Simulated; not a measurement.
Species: U2+. Configuration: [Rn] 5f4.

All-electron calculation, Dirac Kohn-Sham, PBEsol, spin-unpolarised, spherical densities, point nucleus; open shells are shared between the two j in proportion to 2j + 1. Program: a radial shooting solver on a logarithmic mesh with Libxc functionals.

Energy parts (eV):
total: -763968.38
kinetic: 937532.48
electron-nucleus: -1972828.77
Hartree: 284161.74
exchange-correlation: -12833.83

Orbitals (lengths in bohr, moments of r in powers of bohr; r(90%) holds 90 % of the orbital's charge):
orbital     occ.  eigenvalue (eV)  r(90%)       <r^4>   <1/r>
1s1/2          2        -115807.3  0.0253   1.955e-07   123.0
2s1/2          2        -21634.63  0.0894  0.00002655   31.08
2p1/2          2        -20857.73  0.0775  0.00001521   30.96
2p3/2          4        -17029.80  0.0910  0.00002873   22.78
3s1/2          2        -5466.890   0.217   0.0009450   11.30
3p1/2          2        -5114.827   0.209   0.0008024   11.19
3p3/2          4        -4232.845   0.235    0.001276   9.028
3d3/2          4        -3677.163   0.210   0.0008074   8.933
3d5/2          6        -3498.278   0.217   0.0009220   8.497
4s1/2          2        -1398.807   0.458     0.01921   4.841
4p1/2          2        -1240.458   0.462     0.01959   4.726
4p3/2          4        -1010.446   0.513     0.02989   3.981
4d3/2          4        -758.7849   0.521     0.03140   3.802
4d5/2          6        -716.5073   0.537     0.03529   3.649
4f5/2          6        -385.6982   0.546     0.03780   3.382
4f7/2          8        -374.6861   0.554     0.04002   3.324
5s1/2          2        -317.4005   0.943      0.3491   2.146
5p1/2          2        -256.0268   0.990      0.4213   2.032
5p3/2          4        -201.6114    1.10      0.6512   1.755
5d3/2          4        -112.1458    1.27       1.128   1.530
5d5/2          6        -104.1236    1.31       1.288   1.472
6s1/2          2         -57.9007    2.12       8.794  0.8944
6p1/2          2         -40.5190    2.40       14.53  0.7875
6p3/2          4         -31.9458    2.75       24.90  0.6741
5f5/2    1.71429         -13.7003    2.51       19.41  0.8938
5f7/2    2.28571         -12.9264    2.61       22.77  0.8662

The highest occupied level is 5f7/2 at -12.926 eV. The density falls to 0.001 e/bohr^3 at r = 3.85 bohr. For comparison, the ionisation energy in NIST's Atomic Spectra Database is 19.8 eV (measured). In exact Kohn-Sham theory the highest level is minus the ionisation energy, but local and semilocal functionals leave it too shallow, through self-interaction and a potential that decays too fast; potentials with the right tail come closer.

Beside tabulated values, note that spin-unpolarised runs miss the spin-polarisation part of the exchange energy of open shells.

The calculation behind this took 0.21 s of wall time on one thread of Arm Neoverse V2. The host was shared, so the time is rough.
